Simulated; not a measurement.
The numbers below are computed, except where a source is named.
Q: The mean radii <r> (bohr) of the occupied orbitals of an atom or ion are listed with their occupations. Code: a radial shooting solver on a logarithmic mesh with Libxc functionals. Model: scalar-relativistic Kohn-Sham, r2SCAN, spin-polarised, spherical densities, finite nucleus; meta-GGA in the generalised Kohn-Sham scheme; Fermi nuclear charge, rms radius of each element as measured or else 0.836 A^(1/3) + 0.57 fm.

| orbital | occ. | <r> |
|---|---|---|
| 1s up | 1 | 0.01301 |
| 1s down | 1 | 0.01301 |
| 2s up | 1 | 0.05410 |
| 2s down | 1 | 0.05410 |
| 2p up | 3 | 0.05069 |
| 2p down | 3 | 0.05069 |
| 3s up | 1 | 0.1327 |
| 3s down | 1 | 0.1328 |
| 3p up | 3 | 0.1347 |
| 3p down | 1 | 0.1348 |

Name the element and its charge. Open shells, if any, are filled with parallel spins first.

A: Z = 95, americium, charge +79: Am79+ in [Ne] 3s2 3p4. The 1s radius gives Z: for a bare nucleus <r> = (2 gamma + 1)/(2Z) with gamma = sqrt(1 - (Z/c)^2), 0.01285 bohr for Z = 95, and screening makes it slightly larger (0.01301 here). The occupations add up to 16, and the charge is Z minus that.

The run behind this needed 0.14 s (wall time) on one thread (processor not recorded).
